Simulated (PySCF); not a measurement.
Compound: CF3CH(OH)CH3, C₃H₅F₃O.
Numbering: `[CH3:1][C@H:2]([OH:3])[C:4]([F:5])([F:6])[F:7]` (hydrogens: H8, H9, H10 on C1; H11 on C2; H12 on O3)

The same species was optimised twice, with GFN2-xTB and with PBE0-D3(BJ)/def2-SVP (PySCF), and the same property calculations (PySCF, gas phase) were run on both structures.

```
     coordinate  GFN2-xTB  PBE0-D3(BJ)/def2-SVP  change
      C2–C4 (Å)     1.537                 1.524  -0.013
      C1–C2 (Å)     1.523                 1.511  -0.012
      C4–F5 (Å)     1.340                 1.335  -0.005
      C4–F7 (Å)     1.335                 1.331  -0.004
      C4–F6 (Å)     1.348                 1.344  -0.004
      C2–O3 (Å)     1.398                 1.396  -0.002
   C1–C2–C4 (°)     109.9                 111.7    +1.8
   F5–C4–F6 (°)     106.6                 107.6    +1.0
   C2–C4–F6 (°)     110.7                 109.7    -1.0
   F5–C4–F7 (°)     107.2                 108.0    +0.8
   F6–C4–F7 (°)     106.6                 107.4    +0.8
   C2–C4–F7 (°)     113.5                 112.8    -0.7
   C2–C4–F5 (°)     111.8                 111.2    -0.6
   O3–C2–C4 (°)     110.2                 109.8    -0.4
C1–C2–C4–F5 (°)       -65                   -67      -2
```

Rotational constants: A = 3536, B = 2400, C = 1965 MHz (GFN2-xTB) against A = 3545, B = 2429, C = 1988 MHz (PBE0-D3(BJ)/def2-SVP). Point groups within 0.08 Å: C1 and C1.

On the GFN2-xTB structure: HOMO (eV) -8.65 [PBE0/pcSseg-1]; LUMO (eV) 1.25 [PBE0/pcSseg-1]; dipole (D) 1.59 [PBE0/pcSseg-1]; GIAO shielding of C1 (ppm) 170.0 [PBE0/pcSseg-1]; GIAO shielding of C2 (ppm) 114.0 [PBE0/pcSseg-1]; GIAO shielding of O3 (ppm) 298.0 [PBE0/pcSseg-1]; GIAO shielding of C4 (ppm) 51.9 [PBE0/pcSseg-1]; GIAO shielding of F5/F6/F7 (mean) (ppm) 272.5 [PBE0/pcSseg-1].

Q: What do these properties become on the PBE0-D3(BJ)/def2-SVP structure?

A: 
```
                                    property          level  on GFN2-xTB  on PBE0-D3(BJ)/def2-SVP  change
                                   HOMO (eV)  PBE0/pcSseg-1        -8.65                    -8.62   +0.03
                                   LUMO (eV)  PBE0/pcSseg-1         1.25                     1.26   +0.01
                                  dipole (D)  PBE0/pcSseg-1         1.59                     1.57   -0.02
energy, GFN2-xTB geometry as zero (kcal/mol)  PBE0/pcSseg-1          0.0                     -0.4    -0.4
                  GIAO shielding of C1 (ppm)  PBE0/pcSseg-1        170.0                    168.8    -1.2
                  GIAO shielding of C2 (ppm)  PBE0/pcSseg-1        114.0                    115.1    +1.1
                  GIAO shielding of O3 (ppm)  PBE0/pcSseg-1        298.0                    297.0    -1.0
                  GIAO shielding of C4 (ppm)  PBE0/pcSseg-1         51.9                     53.4    +1.5
     GIAO shielding of F5/F6/F7 (mean) (ppm)  PBE0/pcSseg-1        272.5                    276.5    +4.0
```

The heavy atoms differ by 0.029 Å rms after alignment. Among bonds between heavy atoms C1–C2 and C2–C4 change most and about equally (-0.013 to -0.012 Å). Changes are differences of the printed values. Neither structure is proved a minimum here.

The values belong to the conformer `[CH3:1][C@H:2]([OH:3])[C:4]([F:5])([F:6])[F:7]`: C1–C2–C4–F5 -67°, H–O3–C2–C1 179°.

Wall times with 12 atoms in the input: PBE0/pcSseg-1 NMR shielding (2 runs), 9.5 to 14 s each; PBE0-D3(BJ)/def2-SVP geometry optimisation, 40 s. They ran on one thread (processor not recorded). Each time covers all that its run computed.
